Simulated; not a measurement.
`[CH3][GeH2][C]#CF` + `C=N` → `C=[N][GeH2][CH3]` + `C#CF`  (ligand exchange at a Ge–C bond)

Isolated molecules relaxed with PBE0-D4/def2-TZVP; ΔE leaves out vibrations. CCSD(T)/CBS adds triple-zeta CCSD(T) − MP2 to the extrapolated MP2 energy (def2 sets, frozen cores). This one scheme is used for every species. Functionals use def2-TZVPP. B3LYP here is the variant with VWN-RPA as its local correlation; programs differ in this. For Ge outer-core shells are correlated without core-valence functions, which leaves a few kJ/mol of doubt a bond. Scalar relativity is left out up to krypton. Each species was taken in one conformer, which may not be the lowest.

`[CH3][GeH2][C]#CF`:

```xyz
10

C     0.951   -0.687   -1.161
Ge   -0.462    0.511   -0.561
C    -0.636    0.373    1.327
C    -0.733    0.273    2.521
F    -0.839    0.170    3.783
H     1.065   -0.622   -2.244
H     0.706   -1.715   -0.893
H     1.895   -0.415   -0.689
H    -0.132    1.975   -0.896
H    -1.815    0.136   -1.186
```

`C=N`:

Cartesian coordinates in Å:
```
C 0.017 -0.301 0.247
N 0.272 0.886 -0.090
H -0.548 -1.018 -0.360
H 0.376 -0.664 1.212
H -0.118 1.097 -1.009
```

`C=[N][GeH2][CH3]`:

Z-matrix (Å, degrees):
```
Ge
N 1 1.866
C 1 1.944 2 107.3
H 1 1.550 2 109.2 3 121.5
H 1 1.539 2 106.8 3 -119.5
C 2 1.257 1 119.6 3 -121.9
H 3 1.091 1 110.1 2 63.5
H 3 1.091 1 109.6 2 -56.1
H 3 1.091 1 110.6 2 -176.1
H 6 1.103 2 124.9 1 -0.7
H 6 1.097 2 119.8 1 179.3
```

`C#CF`:

```xyz
4

C     0.487    0.406   -0.133
C    -0.410   -0.341    0.112
F    -1.365   -1.135    0.372
H     1.288    1.070   -0.351
```

| level | ΔE (kcal/mol) | difference from CCSD(T)/CBS |
| --- | --- | --- |
| PBE-D4 | 5.2 | -0.4 |
| r2SCAN-D4 | 5.5 | -0.1 |
| B3LYP-D4 | 4.6 | -1.0 |
| ωB97X-V | 5.5 | -0.1 |
| B2PLYP | 5.4 | -0.2 |
| PBE | 5.6 | 0.0 |
| r2SCAN | 5.6 | 0.0 |
| PBE0 | 6.1 | 0.5 |
| B3LYP | 5.2 | -0.4 |
| HF/def2-TZVPP | 6.1 | 0.5 |
| MP2/def2-TZVPP | 6.2 | 0.6 |
| SCS-MP2/def2-TZVPP | 6.3 | 0.7 |
| HF/def2-QZVPP | 5.9 | 0.3 |
| HF/CBS(def2) | 5.9 | 0.3 |
| MP2/CBS(def2) | 5.3 | -0.3 |
| CCSD/CBS(def2) | 5.7 | 0.1 |
| CCSD(T)/CBS | 5.6 | 0 |

Largest T1 diagnostic among the species: 0.013.

CCSD(T)/CBS has its own doubt, a few kJ/mol and more with outer-core shells, so smaller differences from it don't rank the levels.

Wall times of runs on species here (4 to 11 atoms): PBE-D4/def2-TZVPP single point (4 runs), 1.2 to 1.4 s each on 2 to 4 threads; B3LYP-D4/def2-TZVPP single point (4 runs), 0.95 to 3 s each on 2 to 4 threads; wB97X-V/def2-TZVPP single point (4 runs), 3 to 6.5 s each on 2 to 4 threads; PBE0-D4/def2-TZVP relaxation (4 runs), 7 to 15 s each on 2 to 4 threads; CCSD(T)/def2-QZVPP single point (2 runs), 16 to 21 s each on 2 threads, plus one NVIDIA H100 GPU for one of the runs; CCSD(T)/def2-TZVPP single point (4 runs), 2.5 to 46 s each on 2 to 4 threads. They ran on AMD EPYC 7R13 or Intel Xeon 6975P-C (where recorded). Some hosts and some GPUs were shared with other jobs. The program was a development build.
